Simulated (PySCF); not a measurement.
Species: furfural, C₅H₄O₂.
Numbering: `[O:1]=[CH:2][c:3]1[cH:4][cH:5][cH:6][o:7]1` (hydrogens: H8 on C2; H9 on C4; H10 on C5; H11 on C6)

The same species was optimised twice, with GFN2-xTB and with PBE0-D3(BJ)/def2-SVP (PySCF), and the same property calculations (PySCF, gas phase) were run on both structures.

| coordinate | GFN2-xTB | PBE0-D3(BJ)/def2-SVP | change |
| --- | --- | --- | --- |
| C4–C5 (Å) | 1.405 | 1.420 | +0.015 |
| C2–C3 (Å) | 1.447 | 1.456 | +0.009 |
| C3–C4 (Å) | 1.380 | 1.373 | -0.007 |
| C6–O7 (Å) | 1.331 | 1.338 | +0.007 |
| C5–C6 (Å) | 1.368 | 1.370 | +0.002 |
| O1=C2 (Å) | 1.206 | 1.207 | +0.001 |
| C3–O7 (Å) | 1.356 | 1.357 | +0.001 |
| O1–C2–C3 (°) | 125.1 | 123.7 | -1.4 |
| C2–C3–O7 (°) | 119.2 | 117.9 | -1.3 |
| C2–C3–C4 (°) | 131.2 | 132.3 | +1.1 |
| C5–C6–O7 (°) | 111.2 | 110.8 | -0.4 |
| C4–C3–O7 (°) | 109.5 | 109.8 | +0.3 |
| C3–O7–C6 (°) | 107.3 | 107.5 | +0.2 |
| C3–C4–C5 (°) | 106.2 | 106.1 | -0.1 |
| C4–C5–C6 (°) | 105.8 | 105.8 | 0.0 |
| O1–C2–C3–C4 (°) | 0 | 0 | 0 |

Rotational constants: A = 8280, B = 2063, C = 1651 MHz (GFN2-xTB) against A = 8243, B = 2057, C = 1646 MHz (PBE0-D3(BJ)/def2-SVP). Point groups within 0.08 Å: Cs and Cs.

On the GFN2-xTB structure: HOMO (eV) -7.29 [PBE0/pcSseg-1]; LUMO (eV) -1.84 [PBE0/pcSseg-1]; dipole (D) 3.70 [PBE0/pcSseg-1]; GIAO shielding of O1 (ppm) -302.2 [PBE0/pcSseg-1]; GIAO shielding of C2 (ppm) 4.6 [PBE0/pcSseg-1]; GIAO shielding of C3 (ppm) 26.6 [PBE0/pcSseg-1]; GIAO shielding of C4 (ppm) 62.4 [PBE0/pcSseg-1]; GIAO shielding of C5 (ppm) 67.1 [PBE0/pcSseg-1]; GIAO shielding of C6 (ppm) 34.4 [PBE0/pcSseg-1]; GIAO shielding of O7 (ppm) 28.0 [PBE0/pcSseg-1].

Q: What do these properties become on the PBE0-D3(BJ)/def2-SVP structure?

A: 
| property | level | on GFN2-xTB | on PBE0-D3(BJ)/def2-SVP | change |
| --- | --- | --- | --- | --- |
| HOMO (eV) | PBE0/pcSseg-1 | -7.29 | -7.31 | -0.02 |
| LUMO (eV) | PBE0/pcSseg-1 | -1.84 | -1.82 | +0.02 |
| dipole (D) | PBE0/pcSseg-1 | 3.70 | 3.60 | -0.10 |
| energy, GFN2-xTB geometry as zero (kcal/mol) | PBE0/pcSseg-1 | 0.0 | -0.5 | -0.5 |
| GIAO shielding of O1 (ppm) | PBE0/pcSseg-1 | -302.2 | -310.6 | -8.4 |
| GIAO shielding of C2 (ppm) | PBE0/pcSseg-1 | 4.6 | 3.3 | -1.3 |
| GIAO shielding of C3 (ppm) | PBE0/pcSseg-1 | 26.6 | 26.8 | +0.2 |
| GIAO shielding of C4 (ppm) | PBE0/pcSseg-1 | 62.4 | 63.1 | +0.7 |
| GIAO shielding of C5 (ppm) | PBE0/pcSseg-1 | 67.1 | 66.1 | -1.0 |
| GIAO shielding of C6 (ppm) | PBE0/pcSseg-1 | 34.4 | 33.6 | -0.8 |
| GIAO shielding of O7 (ppm) | PBE0/pcSseg-1 | 28.0 | 25.7 | -2.3 |

The heavy atoms differ by 0.010 Å rms after alignment. Among bonds between heavy atoms C4–C5 changes most (+0.015 Å). Changes are differences of the printed values. Neither structure is proved a minimum here.

Conformer computed: `[O:1]=[CH:2][c:3]1[cH:4][cH:5][cH:6][o:7]1`: O1–C2–C3–C4 0°.

Wall times with 11 atoms in the input: PBE0/pcSseg-1 NMR shielding (2 runs), 11 s each; PBE0-D3(BJ)/def2-SVP geometry optimisation, 27 s. They ran on one thread (processor not recorded). This isn't a like-for-like benchmark.
